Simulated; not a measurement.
System: SiH2F, charge 0, doublet. SiH2F (SMILES F[SiH2], doublet).
B3LYP-D3(BJ)/def2-TZVP minimum from the program:
```
Si
F 1 1.6108
H 1 1.4871 2 107.72
H 1 1.4871 3 111.30 2 -117.87
```
Charge 0, spin multiplicity 2.

Atomisation energy term by term, kcal/mol (programs: the program). Radicals and triplets start from unrestricted determinants; spin-orbit coupling is neglected. Cores are frozen in correlated methods. Rows without X2C or -DK are non-relativistic. CBS(X,Y): correlation extrapolated as X^-3, Hartree-Fock from the larger set (Q,5: extrapolated as (X+1)exp(-9√X)). A bracket is a step between two methods taken in the basis named. '+ core + X2C': CCSD(T) terms for core correlation (cc-pwCVTZ, 1s frozen past Ne) and scalar relativity (cc-pVTZ-DK). Where a partner has so few electrons that a lower coupled-cluster level is exact, that level stands in.

```tsv
term	basis	kcal/mol
Hartree-Fock	CBS(cc-pV(Q+d)Z,cc-pV(5+d)Z)	217.50
CCSD correlation	CBS(cc-pV(Q+d)Z,cc-pV(5+d)Z)	62.99
(T)	CBS(cc-pV(Q+d)Z,cc-pV(5+d)Z)	3.28
CCSDT(Q) - CCSD(T)	cc-pV(T+d)Z	-0.08
CCSDTQ - CCSDT(Q)	cc-pV(D+d)Z	-0.04
core correlation	cc-pwCVTZ	-0.30
scalar relativity	X2C, cc-pVTZ-DK	-0.82
minus zero-point energy	B3LYP-D3(BJ)/def2-TZVP, harmonic	-10.96
sum: D0		271.6
```

The step beyond CCSD(T) by other levels: CCSDTQ in cc-pV(D+d)Z 0.25; CCSDT(Q) in cc-pV(D+d)Z 0.29 kcal/mol.
